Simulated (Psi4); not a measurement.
Input for Psi4:
```
memory 2 GB

molecule mol {
0 3
  F     1.275600   -1.080000   -0.085400
  Ge   -0.001100   -0.000300   -0.000700
  F     0.594700    1.564100   -0.006400
  F    -1.008800   -0.218200   -1.317900
  F    -0.860400   -0.265600    1.410500
}

set basis aug-cc-pvdz
set reference uhf

energy('scf')
print_variables()
```

Question: What does this run give for the nuclear repulsion energy, number of basis functions, dipole moment, <S^2>?

Answer: 
nuclear repulsion energy: 458.3604 Eh
number of basis functions: 128
dipole moment: 0.90 D
<S^2>: 2.062

The input sets a triplet, an excited state of GeF4, whose ground state is a closed-shell singlet with practically no dipole at this near-tetrahedral geometry. The dipole moment and <S^2> belong to the triplet on which the SCF converged, which isn't shown to be the lowest triplet.
